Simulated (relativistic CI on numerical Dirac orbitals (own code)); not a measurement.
Calculated at this level of theory: Dirac-Coulomb-Breit CI, KLI orbitals optimised for each configuration, QED by a radiative potential, unscaled Slater integrals (own radial code, finite nucleus).

The strongest absorption lines from the ground level of an ion, among the configurations computed and to levels below about 32700 eV (vacuum wavelength in Å, gf): 0.4849 (1.2), 0.4851 (1.3), 0.4851 (0.57), 0.4956 (0.54), 0.5163 (0.55), 0.6512 (1.4), 0.6534 (2), 0.6535 (2.7).

Task: Which ion is it?
A. Lr⁹²⁺
B. Lr⁹⁴⁺
C. Fr⁷⁸⁺
D. Rg¹⁰²⁺

Result: B. Lr⁹⁴⁺ has 9 electrons and the ground level 2s²2p⁵ ²P°3/2; the strongest line goes to 2s²2p⁴3d ²D5/2. The pattern of lines fixes the number of electrons, and along that sequence the line energies rise steadily with the charge (about as its square where n changes within one kind of shell, about linearly where n is kept but much faster in heavy ions where fine structure, which grows about as Z⁴, sets the gap, and irregularly where shells cross), which fixes Z. Configurations outside the model, such as inner-shell arrays, can give stronger lines. At this charge energies of transitions that change n are usually good to better than 1 %, and those within a shell (Δn = 0) to a few per cent.

LS names give the leading component of a level, which can be under half, so a name can repeat, a term be missing and a line seem to break the LS rules.

Timing: the run behind this took 0.76 s on one thread (processor not recorded).
